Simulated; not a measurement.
# Strength of the Ge–O bond: CH6GeO3 → CH5GeO2 + OH

Species: CH6GeO3 `C[O][GeH]([OH])[OH]`, singlet; CH5GeO2 `C[O][GeH][OH]`, doublet; OH, doublet. 

Shapes, held fixed at every level: PBE0-D4/def2-TZVP. Flexible molecules stand in one conformer, not always the lowest. Programs: an electronic-structure code. The zero-point and thermal change to 298 K, harmonic and unscaled (PBE0-D4/def2-TZVP), is -13.2 kJ/mol.

```csv
level,kind,ΔH(298 K) (kJ/mol),less CCSD(T)/def2-TZVPP,core time (sum over the molecules)
PBE-D4/def2-TZVPP,GGA,+434.7,-20.6,23 s
PBE0-D4/def2-TZVPP,global hybrid,+434.7,-20.6,29 s
wB97M-V/def2-TZVPP,range-separated hybrid,+448.2,-7.1,96 s
wB97X-V/def2-TZVPP,range-separated hybrid,+453.1,-2.2,70 s
B2PLYP/def2-TZVPP,double hybrid,+441.2,-14.1,51 s
MP2/def2-SVP,perturbation theory,+468.5,+13.2,–
CCSD/def2-SVP,coupled cluster or CI,+433.9,-21.4,–
CCSD(T)/def2-TZVPP,coupled cluster or CI,+455.3,0.0,43 min
```

The highest level, CCSD(T)/def2-TZVPP, gives ΔH(298 K) = +455.3 kJ/mol; the levels span +433.9 to +468.5. The column of differences is taken from that level and isn't an error. No measured value is set beside it here. Open shells run unrestricted unless RO is named. Relativity is left out for Ge unless named. Correlated rows may include outer-core shells of Ge, which these sets cover unevenly. Core time is wall time times threads, on shared x86 and Arm servers, and rough.

Timing: 24 timed runs behind this (inputs of 2 to 11 atoms) took 0.41 s to 6.3 min of wall time each (median 3.5 s), on 2 to 4 threads of various AMD EPYC, Arm Neoverse and Intel Xeon processors. The hosts were shared with other jobs. The program was a development build.
